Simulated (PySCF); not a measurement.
# Löwdin shares of the frontier orbitals

Species: C₃H₆F₂O₃Si.
SMILES with atom numbers: `[F:1][CH:2]([F:3])[O:4][C@H:5]1[CH2:6][O:7][SiH2:8][O:9]1` (hydrogens: H10 on C2; H11 on C5; H12, H13 on C6; H14, H15 on Si8)

Structure used (GFN2-xTB), in Å, numbered top down from 1:
```xyz
15
C3H6F2O3Si angstrom
F      2.1761    2.0510    1.3358
C      1.8023    1.2475    0.3346
F      2.9517    0.7800   -0.2239
O      1.0626    0.2372    0.8472
C      0.3470   -0.5154   -0.1226
C     -0.5238   -1.5185    0.6599
O     -1.8255   -1.0194    0.6880
Si    -2.0308    0.2733   -0.2893
O     -0.4736    0.2942   -0.8633
H      1.2807    1.8448   -0.4342
H      1.0656   -1.0096   -0.7921
H     -0.1410   -1.6074    1.6781
H     -0.5198   -2.4951    0.1695
H     -2.8544   -0.0145   -1.4472
H     -2.3217    1.4600    0.4951
```

Theory: TDDFT B3LYP/def2-SVPD, vertical, gas phase, core orbitals frozen in the response (PySCF).

Frontier orbitals with the atoms that hold most of them (Löwdin shares over 4%, at most four atoms; ? is withheld):

| orbital | ε (eV) | atoms |
| --- | --- | --- |
| LUMO+2 | 0.64 | Si8 51%, H15 13%, H14 13%, O9 7% |
| LUMO+1 | 0.02 | Si8 32%, H14 10%, C6 9%, H15 9% |
| LUMO | ? | ? |
| HOMO | -8.40 | O7 48%, C6 11%, Si8 11%, H14 7% |
| HOMO-1 | -9.07 | ? |
| HOMO-2 | -9.17 | O9 32%, O4 27%, O7 10%, C6 6% |
| HOMO-3 | -9.55 | O4 30%, O9 15%, C2 9%, C6 7% |

Problem. Which atoms hold the LUMO, and with what shares?

Solution. Si8 (bonded to 2 O and 2 H) 41%; H15 (bonded to Si) 14%; H14 (bonded to Si) 13%; O7 (bonded to C and Si) 13%. By element: silicon 41%, hydrogen 27% or more, oxygen 13% or more.

Problem. Which atoms hold the HOMO-1, and with what shares?

Solution. O9 (bonded to C and Si) 24%; O4 (bonded to 2 C) 20%; C5 (bonded to C, 2 O and H) 14%; H11 (bonded to C) 10%. By element: oxygen 43% or more, carbon 14% or more, hydrogen 10% or more.

Problem. What is the LUMO energy, and the HOMO–LUMO gap?

Solution. ε(LUMO) = -0.43 eV; the gap is 7.97 eV (0.2930 hartree).

Problem. The HOMO–LUMO gap is 7.97 eV. Where does the response calculation put the lowest singlet, and from which orbitals?

Solution. S1 is at 6.85 eV (f = 0.0032), 1.13 eV below the gap, made of HOMO→LUMO (98%). 

Problem. Give energy, strength and leading configuration of S1, S2 and S7, and follow the Löwdin shares of the leading atoms from the occupied to the empty orbital.

Solution. 
- S1 (6.85 eV, f 0.0032), HOMO→LUMO (98%): O7 48% → 13%, C6 11% → at most 13%, Si8 11% → 41%, H15 at most 7% → 14%
- S2 (7.37 eV, f 0.020), HOMO→LUMO+1 (96%): O7 48% → at most 9%, C6 11% → 9%, Si8 11% → 32%, H14 7% → 10%
- S7 (8.25 eV, f 0.0044), HOMO-2→LUMO+1 (76%): O9 32% → at most 9%, O4 27% → at most 9%, Si8 at most 7% → 32%, H14 at most 7% → 10%

Löwdin shares depend on the basis, the more so with diffuse functions.

On one thread, Arm Neoverse V1, no GPU, shared host, this took 56 s of wall time.

One conformer stands for the species.
